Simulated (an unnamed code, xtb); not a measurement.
One start relaxed at several levels (xtb for GFN2-xTB, else the unnamed code in def2-TZVP; the unnamed code runs restricted): C2H4Ge2, drawn as [GeH2]1[C]2=[C]1[GeH2]2.

```xyz
8

C     -0.3044    -0.3897    -0.3859
Ge     0.2048    -1.2303     1.1897
C      0.3395     0.4695     0.4634
Ge    -0.1591     1.3274    -1.1004
H     -0.8045    -1.5032     2.3317
H      1.3894    -2.2440     1.0232
H     -1.5019     2.0917    -1.2351
H      0.8362     1.4784    -2.2866
```
Charge 0, spin multiplicity 1.

Saddle points are followed down their imaginary modes. Bonds are judged by distance (1.2 times the sum of covalent radii, 1.32 for bridging hydrogen, 1.5 where pieces are held stiffly; atoms across a flat four-ring of two O, N, S or halogen bridges, and doubly bridged s-block atoms, are not joined).

```csv
level,first stationary point,lowering from it (kcal/mol),final structure,point group,C–C bonds (Å),C–Ge bonds (Å),Ge–H bonds (Å),lowest mode (cm⁻¹),"rough cost (core-s, shared machine)"
GFN2-xTB,"first-order saddle, 31i cm⁻¹ (smaller imaginary values count as noise)",17.0,"lost Ge–C, C–Ge (bonds: 1 C–C, 2 C–Ge, 4 Ge–H)",C2v,1.248,1.986,1.561 to 1.562,39,-
PBE,probably a shallow saddle point (51i cm⁻¹; another run reaches a lower structure with the same bonds),0.1,same bonds,C2v,1.383,1.922,1.535 to 1.539,67,500
B3LYP (VWN5),probably a shallow saddle point (51i cm⁻¹; another run reaches a lower structure with the same bonds),0.1,same bonds,C2v,(withheld),(withheld),(withheld),67,900
```

Q: Estimate the withheld B3LYP (VWN5) entries.

A: 
- B3LYP (VWN5), C–C bonds (Å): 1.367
- B3LYP (VWN5), C–Ge bonds (Å): 1.917
- B3LYP (VWN5), Ge–H bonds (Å): 1.526 to 1.530

GFN2-xTB: Another start of this set ends 90.5 kcal/mol lower at this level (bonds 1 C–C, 2 C–Ge, 2 C–H, 1 Ge–Ge, 4 Ge–H; C2v).
GFN2-xTB: At the first point: The multiplicity was held at 1; other spin states were not compared, and one may lie lower.
PBE: Another start of this set ends 74.8 kcal/mol lower at this level ([CH3][Ge]1=[Ge]=[CH]1; Cs).
PBE, B3LYP (VWN5): The multiplicity was held at 1; other spin states were not compared, and one may lie lower.
B3LYP (VWN5): Another start of this set ends 77.2 kcal/mol lower at this level ([CH3][Ge]1=[Ge]=[CH]1; Cs).
